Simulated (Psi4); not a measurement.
Here is a job for Psi4 on the 3-pyridyl radical, with the C–H bond of the last hydrogen stretched to 1.3 times its relaxed length.
```
memory 2 GB

molecule {
0 2
  C     0.67023001   -1.21301268    0.01660638
  C    -0.69813799   -1.21042624    0.01090450
  C    -1.35138918    0.02093919   -0.00584071
  C    -0.54991544    1.15118291   -0.01540279
  N     0.76543740    1.10803952   -0.00945833
  C     1.40217708   -0.05556826    0.00644601
  H    -1.26564203   -2.13039141    0.01903934
  H    -2.42934792    0.09083587   -0.01110606
  H    -0.98188245    2.14375647   -0.02850853
  H     2.80467776   -0.00824670    0.01172045
}

set basis def2-svp
set reference uks

energy('b3lyp')
print_variables()
```

### Question
Predict the dipole moment from B3LYP/def2-SVP (Psi4 1.11).

### Answer
1.98 D

### Question
Predict the number of basis functions from B3LYP/def2-SVP.

### Answer
104

### Question
What <S^2> does B3LYP/def2-SVP give?

### Answer
0.757

These values belong to the state on which the SCF converged, which isn't shown to be the lowest.
